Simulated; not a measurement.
Coherent X-ray form factor from a spherical all-electron density. Calculated with a radial shooting solver on a logarithmic mesh with Libxc functionals: scalar-relativistic Kohn-Sham, PW91, spin-polarised, spherical densities, finite nucleus; Fermi nuclear charge, rms radius of each element as measured or else 0.836 A^(1/3) + 0.57 fm.

| sin(theta)/lambda (1/angstrom) | f0 (electrons) |
|---|---|
| 0.05 | 102.148 |
| 0.1 | 99.728 |
| 0.15 | 96.095 |
| 0.2 | 91.695 |
| 0.25 | 86.945 |
| 0.3 | 82.160 |
| 0.4 | 73.212 |
| 0.5 | 65.538 |
| 0.6 | 59.136 |
| 0.8 | 49.306 |
| 1 | 42.222 |
| 1.25 | 35.757 |
| 1.5 | 30.773 |
| 2 | 22.929 |

The species is in the configuration that NIST lists as its ground one. Which atom or ion scatters so?

Answer. The bohrium ion Bh4+, [Rn] 5f14 6d3. Extrapolating in s^2 from the first two rows gives f0(0) = 103.0, near the electron count 103; among species with that count, the fall with angle is slower the higher Z, and the table is that of Z = 107; from so few rows the species is fixed only to a neighbour or two.

Timing: the run behind this took 0.36 s (wall time) on one thread (processor not recorded).
